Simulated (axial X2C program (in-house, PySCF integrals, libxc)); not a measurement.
RgH⁺: the levels of the configuration d9 s0 p(π)0

Computed with an axial X2C code built on PySCF integrals: two-component X2C with atomic mean-field Coulomb and Gaunt terms, basis Rg dyall-v3z, H dyall-v3z (cores contracted in-house). Orbitals come from Hartree–Fock averaged over the configuration Rg d9 s0 p(π)0; CI then distributes these electrons over the d, s, p(π) shells of Rg.

R = 1.546 Å (near the minimum of the configuration average).

Lowest levels of this model:

| Ω | energy (cm⁻¹) | g∥ | configuration |
| --- | --- | --- | --- |
| 5/2 | 0 | 6.00 | 100% d9 |
| 3/2 | 4645 | 3.32 | 100% d9 |
| 1/2 | 8835 | 1.34 | 100% d9 |
| 3/2 | 22103 | 2.68 | 100% d9 |
| 1/2 | 23301 | 0.71 | 100% d9 |

g∥ is the magnitude of 2⟨Lz + ge Sz⟩ for the +Ω component.

From Ω and g∥ of the lowest level, whose 2⟨Lz + ge Sz⟩ is positive, find ⟨Sz⟩ and ⟨Lz⟩ (ge = 2.0023).

Ω = ⟨Lz⟩ + ⟨Sz⟩ = 5/2 and ⟨Lz⟩ + ge⟨Sz⟩ = 3.000, so ⟨Sz⟩ = 0.50 and ⟨Lz⟩ = 2.00.

Occupations of the active spinors in the lowest level by ω, shell by shell in order of energy: -5/2: 0.00; -3/2: 1.00 1.00 0.00; -1/2: 1.00 1.00 0.00 0.00; 1/2: 1.00 1.00 0.00 0.00; 3/2: 1.00 1.00 0.00; 5/2: 1.00. The leading determinant has weight 1.00 among 1119.

This point took 4.6 s on 1 thread of Arm Neoverse N1, with other jobs on the host.

There is no dynamic correlation: spin–orbit spacings and, for f shells, spacings inside one term are the most reliable numbers, splittings between terms come out too wide, and energies between configurations are not reliable, so the lowest level need not be the ground state of the molecule. For d shells the ligand-field splittings (σ, π, δ) and their order can be off by a thousand cm⁻¹ or more. At most 4 roots were kept for each Ω > 0 (twice that for Ω = 0) within 3.2 eV of the lowest, so higher up levels can be missing between those listed; levels with Ω > 0 are doubly degenerate and listed once, Ω = 0 levels singly. Some active spinors are only partly of the character that their shell is named for, so the shell names and counts are nominal. States that fill the shells left empty in the average are placed too high.
